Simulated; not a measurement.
Values are calculated unless marked as measured or tabulated.
The radon ion Rn75+, configuration [Ne] 3s1. Level of theory: non-relativistic Kohn-Sham, TPSS, spin-polarised, spherical densities, point nucleus; open shells are filled with parallel spins first (spin-orbit coupling, left out, can overturn this in heavy ions); meta-GGA in the generalised Kohn-Sham scheme; relativity is left out, which matters for an element this heavy (a radial shooting solver on a logarithmic mesh with Libxc functionals).

Unscreened Slater integrals over Kohn-Sham orbitals (eV). They are taken over the spin-up orbitals.

integral,value
"F0(3s,3s)",144.89
"F0(3s,2p)",189.45
"G1(3s,2p)",20.259
"F0(3s,2s)",184.20
"G0(3s,2s)",16.024
"F0(3s,1s)",216.59
"G0(3s,1s)",11.821
"F0(2p,2p)",403.68
"F2(2p,2p)",194.24
"F0(2p,2s)",362.96
"G1(2p,2s)",200.54
"F0(2p,1s)",542.98
"G1(2p,1s)",108.03
"F0(2s,2s)",338.03
"F0(2s,1s)",472.37
"G0(2s,1s)",47.687
"F0(1s,1s)",1452.4

Time and hardware: the calculation behind this took 0.09 s of wall time on one thread (processor not recorded).
